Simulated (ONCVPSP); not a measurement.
## Which change was made? (Cm, ONCV)

* Element: Cm
* Generator: ONCVPSP 4.0.1
* Type: optimised norm-conserving Vanderbilt (ONCV)
* Functional: PBE
* Relativity: fully relativistic
* Frozen core: [Xe] 4f14 5d10
* Valence charge: 18
* Reference configuration: 5f7 6s2 6p6 6d1 (charge +2)
* Partial waves: 6s: rc 2.10 bohr, ncon 4, nbas 7, qcut 6.2 1/bohr, 2 projectors, debl 1.5 Ha; 6p: rc 1.65 bohr, ncon 5, nbas 10, qcut 5.5 1/bohr, 2 projectors, debl 3.2 Ha; 6d: rc 3.50 bohr, ncon 5, nbas 10, qcut 4.7 1/bohr, 2 projectors, debl 3.8 Ha; 5f: rc 1.55 bohr, ncon 4, nbas 9, qcut 13 1/bohr, 2 projectors, debl 1.6 Ha
* Local potential: polynomial inside 1.45 bohr (lpopt 1, dvloc0 -1 Ha)
* Core correction: Teter function, fcfact 3, rcfact 1.65

Open shells are filled in proportion to 2j + 1.

In the s channel the program set the typed energies aside and used -2.558, 0.050 Ha.

Cutoffs, loose and tight: the cutoffs (Ha) at which the residual kinetic energy of the hardest occupied pseudo-wave falls to 1 and 0.1 mHa per electron. They do not see the model core or the augmentation charge, which bear on the density cutoff. Test errors are all-electron minus pseudo excitation energies from the reference, over the configurations 5f7 6s2 6p6 6d1 7s2; 5f7 6s2 6p6 6d1 7s1; 5f7 6s2 6p6 6d0; 5f7 6s2 6p6 6d1 7p2; variants that change the core or the reference have their own tests.

The base gives: outcome: generated, projector energies reset by the program; cutoff, loose: 57 Ha; cutoff, tight: 116 Ha; bound ghosts: none; GHOST(+) flags above zero: s; largest test error (meV): -22.

Task: After one change the result is: outcome: generated; cutoff, loose: 57 Ha; cutoff, tight: 116 Ha; bound ghosts: none; GHOST(+) flags above zero: s; largest test error (meV): -7.3 over the solved tests; 1 of 4 tests not solved or not reliable. Which change was it?
A. core correction Teter function, fcfact 5.3, rcfact 1.65
B. reference 5f7 6s2 6p6 6d1 7s2; wave 6s: rc 2.10 bohr, ncon 4, nbas 7, qcut 6.2 1/bohr, 2 projectors, debl 1.5 Ha becomes 6s+7s: rc 2.10 bohr, ncon 4, nbas 7, qcut 6.2 1/bohr, 2 projectors
C. f: qcut 8.2
D. local potential polynomial inside 1.35 bohr (lpopt 5, dvloc0 2 Ha)

Result: B. The others give: f: qcut 8.2 → outcome: generated, projector energies reset by the program; cutoff, loose: 92 Ha; cutoff, tight: 146 Ha; bound ghosts: none; GHOST(+) flags above zero: s; largest test error (meV): -18 | local potential polynomial inside 1.35 bohr (lpopt 5, dvloc0 2 Ha) → outcome: generated, projector energies reset by the program; cutoff, loose: 57 Ha; cutoff, tight: 116 Ha; bound ghosts: s; GHOST(+) flags above zero: p3/2, p1/2; largest test error (meV): -21 | core correction Teter function, fcfact 5.3, rcfact 1.65 → outcome: generated, projector energies reset by the program; cutoff, loose: 57 Ha; cutoff, tight: 116 Ha; bound ghosts: none; GHOST(+) flags above zero: s; largest test error (meV): -32.

Run times: 5 timed runs behind this took 11 to 12 s of wall time each (median 12 s), on one thread (processor not recorded).
